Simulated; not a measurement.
Results of a calculation; reference values are marked as such.
Species: Ts. Configuration: [Rn] 5f14 6d10 7s2 7p5 (a chosen configuration; the ground configuration is not known).

Level of theory: Dirac Kohn-Sham, BLYP, spin-unpolarised, spherical densities, finite nucleus; open shells fill j = l - 1/2 first; Fermi nuclear charge, rms radius 6.13 fm (estimated from 0.836 A^(1/3) + 0.57 fm) (a radial shooting solver on a logarithmic mesh with Libxc functionals).

Energy parts (eV):
part                       energy
total                 -1456591.19
kinetic                2198772.16
electron-nucleus      -4143696.99
Hartree                 509371.19
exchange-correlation    -21037.54

Orbitals (lengths in bohr, moments of r in powers of bohr; r(max) is where P^2 peaks):
orbital  occ.  eigenvalue (eV)    r(max)      <r^2>
1s1/2       2        -216214.3  0.004635  0.0001198
2s1/2       2        -44943.38   0.03164   0.001683
2p1/2       2        -44037.29   0.01977   0.001050
2p3/2       4        -30008.10   0.03280   0.002197
3s1/2       2        -12177.22   0.09198    0.01127
3p1/2       2        -11684.20   0.08293   0.009705
3p3/2       4        -8265.273    0.1080    0.01569
3d3/2       4        -7444.284   0.08126    0.01141
3d5/2       6        -6896.425   0.08720    0.01290
4s1/2       2        -3565.253    0.2042    0.05069
4p1/2       2        -3312.098    0.1978    0.04864
4p3/2       4        -2323.396    0.2432    0.07236
4d3/2       4        -1919.785    0.2292    0.06810
4d5/2       6        -1768.734    0.2404    0.07464
4f5/2       6        -1241.028    0.1952    0.06290
4f7/2       8        -1195.940    0.1999    0.06573
5s1/2       2        -973.8668    0.4047     0.1929
5p1/2       2        -856.1758    0.4061     0.1976
5p3/2       4        -563.5707    0.4896     0.2887
5d3/2       4        -389.6618    0.5022     0.3190
5d5/2       6        -349.7298    0.5246     0.3493
5f5/2       6        -141.5278    0.5516     0.4438
5f7/2       8        -132.3794    0.5632     0.4647
6s1/2       2        -202.1885    0.7867     0.7575
6p1/2       2        -156.5306    0.8167     0.8400
6p3/2       4         -88.1496     1.003      1.306
6d3/2       4         -33.2886     1.149      1.948
6d5/2       6         -27.0550     1.214      2.223
7s1/2       2         -23.3203     1.688      4.007
7p1/2       2         -11.9772     1.897      5.600
7p3/2       3          -4.4486     2.596      11.86

The highest occupied level is 7p3/2 at -4.449 eV. The electron density at the nucleus is 5.553e+07 e/bohr^3.

Timing: the calculation behind this took 0.21 s (wall time) on one thread (processor not recorded).
